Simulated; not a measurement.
Sn+, configuration [Kr] 4d10 5s2 5p1 (the NIST ground configuration). Calculated with a radial shooting solver on a logarithmic mesh with Libxc functionals: scalar-relativistic Kohn-Sham, Wu-Cohen GGA, spin-polarised, spherical densities, point nucleus; open shells are filled with parallel spins first (spin-orbit coupling, left out, can overturn this in heavy ions).

Normalised radial functions P(r) = r R(r), r in bohr:

r	5p down
0.001003	0.0003
0.001337	0.0005
0.001798	0.0008
0.002398	0.0013
0.003198	0.0021
0.0043	0.0036
0.005735	0.0060
0.007649	0.0098
0.01028	0.0161
0.01372	0.0255
0.01829	0.0394
0.02459	0.0592
0.0328	0.0831
0.0441	0.1082
0.05882	0.1235
0.07846	0.1140
0.1055	0.0613
0.1407	-0.0337
0.1876	-0.1393
0.2523	-0.1847
0.3365	-0.1000
0.4488	0.0959
0.6034	0.2730
0.8048	0.2547
1.073	0.0105
1.443	-0.3393
1.925	-0.5939
2.567	-0.6522
3.451	-0.5101
4.603	-0.2935
6.14	-0.1151
8.255	-0.0268

5p down (empty): eigenvalue -9.767 eV, 3 radial nodes at r = 0.128, 0.394, 1.08 bohr, <r> = 2.88 bohr, 90 % of the charge inside 4.32 bohr.

Run time: the calculation behind this took 0.31 s on one thread (processor not recorded).
